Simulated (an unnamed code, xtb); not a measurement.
GFN2-xTB against PBE0-D3(BJ) for Te3, multiplicity 1. Each level is taken at its own relaxed geometries (xtb for GFN2-xTB; the unnamed code for the rest; where no basis is named, def2-TZVP with def2 ECPs; correlated levels with the program's default frozen cores; DFT functionals carry a dispersion term only where D3 is named).

The structure compared is the lowest at PBE0-D3(BJ) among those that both levels reach and that pass the checks made (modes over 15 cm⁻¹, clear bonding, no singlet with degenerate open orbitals and, where defined, T1 under 0.022 for singlets or 0.03 for open shells and <S²> within 0.1 of the pure value). Its geometry at PBE0-D3(BJ):

```xyz
3

Te     1.5758     0.0000     0.0000
Te    -0.7879     1.3646     0.0000
Te    -0.7879    -1.3646     0.0000
```
Charge 0, spin multiplicity 1.

```csv
quantity,GFN2-xTB,PBE0-D3(BJ),MP2,GFN2-xTB − PBE0-D3(BJ)
[Te][Te][Te] (C2v) above [te]1[te][te]1 (D3h) (kcal/mol),12.0,11.2,-,+0.8
mean Te–Te bond (Å),2.724,2.729,2.720,-0.005
highest mode (cm⁻¹),260,241,241,+19
harmonic zero-point energy (kcal/mol),0.91,0.86,0.85,+0.06
```

A dash: that level gave no like point that passes the checks.

Energy differences are electronic, without zero-point terms. The ab initio and DFT runs are restricted. MP2 started from a stationary point reached with PBE0-D3(BJ)/def2-TZVP with def2 ECPs. Only some starts were tried; other isomers or loose complexes may lie lower. These singlets are restricted; the higher structures may have open shells. Modes are matched by rank, not by symmetry. 

PBE0-D3(BJ) is itself an approximate functional, so these are differences between two approximations. Differences are taken before rounding.
Spin–orbit coupling is left out, which matters for heavy atoms. The multiplicity was held at 1; other spin states were not compared, and one may lie lower.
Bonds are judged by distance (1.2 times the sum of covalent radii, 1.32 for bridging hydrogen, 1.5 where pieces are held stiffly; atoms across a flat four-ring of two O, N, S or halogen bridges, and doubly bridged s-block atoms, are not joined).
